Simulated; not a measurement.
Reactions of `C=CB(C)N`.

Program: an electronic-structure code. Geometries: PBE0-D4/def2-TZVP. ΔE: electronic, gas phase. CCSD(T)/CBS is the MP2 limit (def2-TZVPP, def2-QZVPP) plus CCSD(T) − MP2 in def2-TZVPP, frozen cores. This one scheme is used for every species. Functionals use def2-TZVPP. def2 core potentials past Kr. For Br, Ga, Ge, In outer-core shells are correlated without core-valence functions, which leaves a few kJ/mol of doubt a bond. Scalar relativity is left out up to krypton. One conformer a species, not always the lowest.

| reaction | PBE-D4 (eV) | CCSD/CBS(def2) (eV) | CCSD(T)/CBS(def2) (eV) |
| --- | --- | --- | --- |
| `C=CB(C)N` + HBr → `CB(N)Br` + `C=C` | -0.71 | -0.76 | -0.75 |
| `C=CB(C)N` + CH₃SH → `CSB(C)N` + `C=C` | -0.53 | -0.50 | -0.52 |
| `C=CB(C)N` + `C[O][InH2]` → `CB(C)N` + `C=C[O][InH2]` | -0.47 | -0.40 | -0.40 |
| `C=CB(C)N` → `BNCC=C` | 1.17 | 1.17 | 1.17 |
| `C=CB(C)N` + HCl → `C=CB(C)Cl` + NH₃ | 0.28 | 0.29 | 0.28 |
| `C=CB(C)N` + `[F][GaH2]` → `C=C[B](C)[GaH][F]` + NH₃ | 1.39 | 1.45 | 1.44 |
| `C=CB(C)N` + `[SiH3][SiH2][SiH2][GeH3]` → `CB(N)[SiH2][SiH3]` + `C=C[SiH2][GeH3]` | 0.44 | 0.43 | 0.43 |
| `C=CB(C)N` + `F[SiH3]` → `C=CB(N)[SiH2]F` + CH₄ | 0.09 | 0.25 | 0.23 |
| `C=CB(C)N` + `BCl` → `C=CB(C)BCl` + NH₃ | 1.43 | 1.51 | 1.50 |
| `C=CB(C)N` + `[InH3]` → `C=C[B](C)[InH2]` + NH₃ | 1.42 | 1.42 | 1.40 |

Largest T1 diagnostic: 0.017, for `C[O][InH2]`.

Wall-clock times of runs on species here: PBE0-D4/def2-TZVP vibrational analysis (20 runs), 1.5 s to 3.2 min each. They ran on 2 to 8 threads of various AMD EPYC, Arm Neoverse and Intel Xeon processors (where recorded), plus one NVIDIA H100 GPU for 2 of the runs. Some shared hosts and GPUs; development build.
